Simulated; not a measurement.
Total energies of C4H11InO3 (`C[O][In]([OH])[O]C(C)C`).

```xyz
19

C     1.595   -3.040   -1.359
O     1.010   -1.977   -2.070
In    0.195   -0.427   -1.160
O    -0.597    0.985   -2.296
O     0.200   -0.347    0.813
C    -0.373    0.763    1.475
C    -1.859    0.871    1.191
C     0.360    2.047    1.137
H     2.422   -2.716   -0.713
H     0.873   -3.577   -0.731
H     2.000   -3.753   -2.084
H    -0.510    0.781   -3.231
H    -0.237    0.556    2.546
H    -2.361   -0.069    1.426
H    -2.030    1.109    0.133
H    -2.321    1.666    1.783
H    -0.014    2.888    1.727
H     1.429    1.939    1.333
H     0.218    2.301    0.079
```

The species carries charge 0 and has multiplicity 1. Correlated methods include outer-core shells of In, which these sets cover unevenly. In takes the def2 core potential. The geometry is a stationary point of PBE0-D4/def2-TZVP. It is one conformer, not always the lowest. Basis def2-TZVPP, the Gaussian-basis code of the program.

RPA on PBE orbitals: Hartree–Fock energy of these orbitals -571.74250 Eh, correlation -2.67939 Eh (frozen core).

```json
{"functional": "LDA (SPW92)", "energy without D4 (Eh)": "-571.61731", "D4 term (kJ/mol)": "–"}
{"functional": "revPBE", "energy without D4 (Eh)": "-574.96646", "D4 term (kJ/mol)": "-121.2"}
{"functional": "BLYP", "energy without D4 (Eh)": "-574.87262", "D4 term (kJ/mol)": "-88.0"}
{"functional": "r2SCAN", "energy without D4 (Eh)": "-574.90835", "D4 term (kJ/mol)": "-10.9"}
{"functional": "PBE0", "energy without D4 (Eh)": "-574.60378", "D4 term (kJ/mol)": "-35.0"}
{"functional": "r2SCAN0", "energy without D4 (Eh)": "-574.82014", "D4 term (kJ/mol)": "-12.7"}
{"functional": "HSE06 (plane-wave form)", "energy without D4 (Eh)": "-574.58257", "D4 term (kJ/mol)": "-32.8"}
{"functional": "BHLYP", "energy without D4 (Eh)": "-574.74364", "D4 term (kJ/mol)": "-51.0"}
{"functional": "CAM-B3LYP", "energy without D4 (Eh)": "-574.86027", "D4 term (kJ/mol)": "-35.8"}
{"functional": "LC-ωPBE", "energy without D4 (Eh)": "-574.84884", "D4 term (kJ/mol)": "–"}
{"functional": "ωB97X-V", "energy without D4 (Eh)": "-574.90566", "D4 term (kJ/mol)": "–"}
{"functional": "ωB97M-V", "energy without D4 (Eh)": "-574.83526", "D4 term (kJ/mol)": "–"}
{"functional": "B2PLYP", "energy without D4 (Eh)": "-574.53675", "D4 term (kJ/mol)": "–"}
{"functional": "PBE-QIDH", "energy without D4 (Eh)": "-574.35305", "D4 term (kJ/mol)": "–"}
```

(1) Give the same for PBE, B97M-V, B3LYP, r2SCANh. (Best estimate.)

B3LYP takes the VWN-RPA correlation (the form of Gaussian; ORCA's B3LYP/G). HSE06 is the plane-wave form, built on full-range PBE exchange. The double hybrids freeze the cores in their second-order part.

Answers

(1) The program gave:
```csv
functional,energy without D4 (Eh),D4 term (kJ/mol)
PBE,-574.58516,-41.0
B97M-V,-574.98304,–
B3LYP,-575.11888,-65.3
r2SCANh,-574.87197,-11.6
```

LC-ωPBE has ω = 0.4 bohr⁻¹.

Wall times of runs on this molecule (19 atoms): LC-wPBE/def2-TZVPP single point, 15 s; wB97X-V/def2-TZVPP single point, 16 s; wB97M-V/def2-TZVPP single point, 19 s; PBE0-D4/def2-TZVPP single point, 23 s; B97M-V/def2-TZVPP single point, 31 s; PBE0-D4/def2-TZVP relaxation, 35 s. They ran on one NVIDIA H100 GPU, with 4 threads (processor not recorded). Some GPUs were shared with other jobs. The program was a development build.
